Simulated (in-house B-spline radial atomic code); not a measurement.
# Ionising the berkelium ion Bk⁺ with different functionals

Computed with a radial B-spline atomic code at the basis-set limit: scalar-relativistic (spin-free X2C) Hamiltonian, Fermi nucleus of rms radius 5.81532 fm, spin-polarised at highest spin, spherical fractional occupations for the functionals, the average over the highest-spin determinants for Hartree-Fock. The ionisation energy is the difference of two self-consistent energies, [Rn] 5f9 7s1 → [Rn] 5f9, without Breit or QED terms; ε is the level of the shell that loses the electron (its least bound occupied spin orbital). There is no spin-orbit coupling in this Hamiltonian.

Hybrids are left out here: with spherical fractional occupations of an open shell their exact exchange keeps a self-interaction that integer-occupation calculations don't have.

```tsv
method	rung	ΔSCF (eV)	-ε(7s) (eV)
Hartree-Fock	Hartree-Fock	11.14	11.20
LDA VWN5	LDA	12.68	9.88
LDA PW92	LDA	12.67	9.87
LDA exchange-only	LDA	?	?
PBE	GGA	12.44	9.61
PBEsol	GGA	?	?
BLYP	GGA	12.47	9.55
RPBE	GGA	12.31	9.48
PW91	GGA	12.49	9.68
BP86	GGA	12.50	9.80
AM05	GGA	12.34	9.62
OLYP	GGA	12.08	9.20
TPSS	meta-GGA	12.10	9.42
SCAN	meta-GGA	12.33	9.85
r2SCAN	meta-GGA	12.14	9.72
revTPSS	meta-GGA	12.07	9.45
```

Q: What does PBEsol give?

A: ΔSCF 12.39 eV, and -ε(7s) = 9.65 eV.

Q: What does LDA exchange-only give?

A: ΔSCF 11.96 eV, and -ε(7s) = 9.22 eV.

Q: How do they compare with the NIST value?

A: NIST lists 11.9 eV ± 0.4 (semi-empirical, ground level to ground level). Errors run from -0.76 to +0.78 eV; all lie within about twice that uncertainty, so the table can't rank the methods. Hartree-Fock also lacks correlation.

Run times: 16 timed runs behind this took 0.77 to 1.5 s of wall time each (median 0.88 s), on one thread (processor not recorded).
